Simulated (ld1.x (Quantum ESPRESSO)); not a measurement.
## K (Z = 19) RRKJ: all-electron and pseudo phase curves

ld1.x (Quantum ESPRESSO) 7.5 input, shortened:

```
&input
   title='K', zed=19., rel=1, dft='PBE', iswitch=3,
   config='[Ar] 3d-2 4s1 4p0'
 /
 &inputp
   pseudotype=2, tm=.false., rho0=0.01, lloc=0,
   nlcc=.true., new_core_ps=.true., rcore=1.10
 /
3
3P  2  1   6.00   0.00  1.20  1.20  0.0
3D  3  2  -2.00   0.25  1.16  1.16  0.0
3S  1  0   2.00   0.00  0.98  0.98  0.0
 &test
   configts(1)='3s2 3p6 4s1 4p0'
 /
```

Occupied shells without a wave of their own: 4s. They enter only through the test configuration that unscreens the potential, and ld1.x also counts them in the model core charge.

The phase is arctan(r·u′/u) with u = r·R(r), unwrapped; energies in Ry, scanned from -5 to 5 Ry. A pole is an energy at which the radial function vanishes at the test radius. The pseudo phase is shifted by a multiple of π to meet the all-electron one at the reference energy, and phase errors are pseudo minus all-electron; the curves can meet again beyond the range given. Levels narrower than the energy grid can be missing from the lists of poles.

```csv
channel,radius (bohr),reference energy (Ry),"poles, all-electron","poles, pseudo",unbroken range about the reference energy with phases within 0.05 rad,phase error 1 Ry above the reference energy (rad)
s,1.30,-2.60,3.61,3.29,the whole range,-0.001
p,1.30,-1.38,none,4.85,the whole range,-0.001
d,1.30,0.25,none,none,the whole range,+0.003
```

ld1.x takes every shell without a wave as core, so the model core holds the 4s electrons as well and exchange and correlation see them twice. This cancels in the reference configuration, but the file is broken for other ones, and its errors say nothing about a proper core correction.

Phases in the p channel:

| E (Ry) | all-electron | pseudo |
| --- | --- | --- |
| -5.00 | 1.030 | 1.027 |
| -4.48 | 0.965 | 0.962 |
| -3.96 | 0.878 | 0.875 |
| -3.44 | 0.758 | 0.755 |
| -2.92 | 0.586 | 0.584 |
| -2.40 | 0.340 | 0.339 |
| -1.88 | 0.010 | 0.010 |
| -1.36 | -0.359 | -0.359 |
| -0.84 | -0.683 | -0.684 |
| -0.32 | -0.923 | -0.924 |
| 0.20 | -1.090 | -1.092 |
| 0.72 | -1.208 | -1.211 |
| 1.24 | -1.294 | -1.297 |
| 1.76 | -1.359 | -1.363 |
| 2.28 | -1.411 | -1.415 |
| 2.80 | -1.452 | -1.457 |
| 3.32 | -1.487 | -1.492 |
| 3.84 | -1.516 | -1.522 |
| 4.36 | -1.542 | -1.548 |
| 4.88 | -1.564 | -1.572 |

Cost: the calculation behind this took 1.8 s of wall time on one thread (processor not recorded).
